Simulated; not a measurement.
Geometry optimisation, DFT PBE, scalar-relativistic, plane waves, PAW.

input.yaml

```yaml
crystal:
  lattice:
    - [7.67918, 0.0, 0.0]
    - [3.83959, 6.650365, 0.0]
    - [0.0, 0.0, 17.868765]
  atoms:
    - { symbol: H, position: [0.1666667, 0.1666667, 0.0559636] }
    - { symbol: H, position: [0.6666667, 0.1666667, 0.0559636] }
    - { symbol: H, position: [0.1666667, 0.6666667, 0.0559636] }
    - { symbol: H, position: [0.6666667, 0.6666667, 0.0559636] }
    - { symbol: Si, position: [0.1666667, 0.1666667, 0.1399089] }
    - { symbol: Si, position: [0.6666667, 0.1666667, 0.1399089] }
    - { symbol: Si, position: [0.1666667, 0.6666667, 0.1399089] }
    - { symbol: Si, position: [0.6666667, 0.6666667, 0.1399089] }
    - { symbol: Si, position: [-0.1666667, 0.3333333, 0.1837706] }
    - { symbol: Si, position: [0.3333333, 0.3333333, 0.1837706] }
    - { symbol: Si, position: [-0.1666667, 0.8333333, 0.1837706] }
    - { symbol: Si, position: [0.3333333, 0.8333333, 0.1837706] }
    - { symbol: Si, position: [-0.1666667, 0.3333333, 0.3153554] }
    - { symbol: Si, position: [0.3333333, 0.3333333, 0.3153554] }
    - { symbol: Si, position: [-0.1666667, 0.8333333, 0.3153554] }
    - { symbol: Si, position: [0.3333333, 0.8333333, 0.3153554] }
    - { symbol: Si, position: [0.0, 0.0, 0.359217] }
    - { symbol: Si, position: [0.5, 0.0, 0.359217] }
    - { symbol: Si, position: [0.0, 0.5, 0.359217] }
    - { symbol: Si, position: [0.5, 0.5, 0.359217] }
    - { symbol: H, position: [0.5, 0.0, 0.4403642] }
    - { symbol: H, position: [0.0, 0.5, 0.4403642] }
    - { symbol: H, position: [0.5, 0.5, 0.4403642] }
    - { symbol: Si, position: [0.6770623, 0.6586937, 0.4230155], spin: 1.0 }
    - { symbol: F, position: [0.8308168, 0.4832915, 0.4764048] }
    - { symbol: F, position: [0.5233078, 0.8340959, 0.4764048] }
magnetization:
  spin_polarized: true
basis:
  ecutwfc: 420.0
kpoints:
  mp_grid: { grid: [2, 2, 1] }
hamiltonian:
  xc: pbe
  pseudopotentials: { kind: paw, paw: { folder: soft_1 } }
scf:
  occupations: { method: gaussian, width: 0.05 }
  lower_state_search: "off"
relax:
  f_tol: 0.03
  max_steps: 60
  adjacent_minimum: "off"
  constraints: [{ sites: [0, 1, 2, 3, 4, 5, 6, 7] }]
```

Command:

```bash
$ dft run input.yaml --threads 2 --pin off --max-ram 5120MiB --backend cpu --events-out ev --progress --plain --runs-dir out
```

Where does it end, and by what steps?

The forces met the threshold. Limits of this set-up: coarse k mesh, thin slab, slab without dipole correction, no dispersion correction for a molecule that may bind weakly. After 29 steps the energy has fallen by 4.531 eV; F26 moved furthest, 3.93 Å. Parted: Si18–Si24 (2.54 → 5.12 Å), Si19–Si24 (2.43 → 5.13 Å), Si20–Si24 (2.51 → 3.70 Å).

```tsv
step	energy less start (eV)	largest force component (eV/Å)	accepted
0	0.0000	5.590	yes
2	-3.2454	1.116	yes
4	-4.0210	0.957	yes
6	-4.2617	0.275	yes
8	-4.3382	0.108	yes
10	-4.3679	0.085	yes
12	-4.4063	0.107	yes
14	-4.4545	0.218	yes
16	-4.4833	0.119	yes
18	-4.4954	0.083	yes
20	-4.5046	0.173	yes
22	-4.5152	0.032	yes
24	-4.5246	0.116	yes
26	-4.5271	0.274	yes
28	-4.5307	0.078	yes
29	-4.5309	0.007	yes
```

```xyz
26
Lattice="7.6792 0.0000 0.0000 3.8396 6.6504 0.0000 0.0000 0.0000 17.8688" Properties=species:S:1:pos:R:3
H 1.920 1.108 1.000
H 5.759 1.108 1.000
H 3.840 4.434 1.000
H 7.679 4.434 1.000
Si 1.920 1.108 2.500
Si 5.759 1.108 2.500
Si 3.840 4.434 2.500
Si 7.679 4.434 2.500
Si 0.000 2.218 3.261
Si 3.840 2.217 3.272
Si 1.918 5.541 3.266
Si 5.761 5.541 3.261
Si 0.012 2.216 5.622
Si 3.830 2.211 5.635
Si 1.913 5.538 5.628
Si 5.765 5.553 5.622
Si -0.004 -0.003 6.322
Si 3.842 -0.002 6.412
Si 1.920 3.328 6.412
Si 5.762 3.327 6.353
H 3.833 -0.012 7.912
H 1.907 3.326 7.912
H 5.808 3.351 7.890
Si 5.535 3.185 10.042
F 5.233 1.587 9.935
F 4.021 3.781 9.950
```

Whether the end is a true minimum wasn't checked by a vibrational analysis.

Run time: 5.6 min on 2 threads of Intel(R) Xeon(R) 6975P-C (Granite Rapids), with other jobs on the host, peak memory 1.4 GiB.
